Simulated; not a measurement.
Reaction: SF2 (fluoro thiohypofluorite, SMILES FSF) → SF2 (parent SMILES FSF, triplet)
Each species at its own B3LYP-D3(BJ)/def2-TZVP minimum.

Property: adiabatic triplet-singlet gap (electronic), in kJ/mol. UHF or UKS for unpaired electrons; spin-orbit terms are left out. CBS(X,Y): correlation extrapolated as X^-3, Hartree-Fock from the larger set (Q,5: extrapolated as (X+1)exp(-9√X)). A bracket is a step between two methods taken in the basis named. The functionals are non-relativistic, so their misses hold any scalar relativity. 'core' is core correlation in cc-pwCVTZ (1s frozen past Ne), 'X2C' scalar relativity in cc-pVTZ-DK, both at CCSD(T). The UHF reference of F2S (parent SMILES FSF, triplet) is spin-contaminated (<S^2> up to 0.04 over the pure value in the sets run). The spin of F2S (parent SMILES FSF, triplet) was assumed, and the state is the lowest solution found for it.

CCSD(T)/CBS(cc-pV(Q+d)Z,cc-pV(5+d)Z) + [CCSDT(Q) - CCSD(T)]/cc-pV(D+d)Z + core + X2C gives 208.9 kJ/mol.

### Question
What does PBE/def2-TZVPD give here, and how do the other levels compare?

### Answer
PBE gives 169.0 kJ/mol, 39.9 kJ/mol below it. Differences of the others: r2SCAN/def2-TZVPD -44.2; B3LYP/def2-TZVPD -21.8; CCSD(T)/CBS(cc-pV(Q+d)Z,cc-pV(5+d)Z) + core + X2C 2.1 kJ/mol.
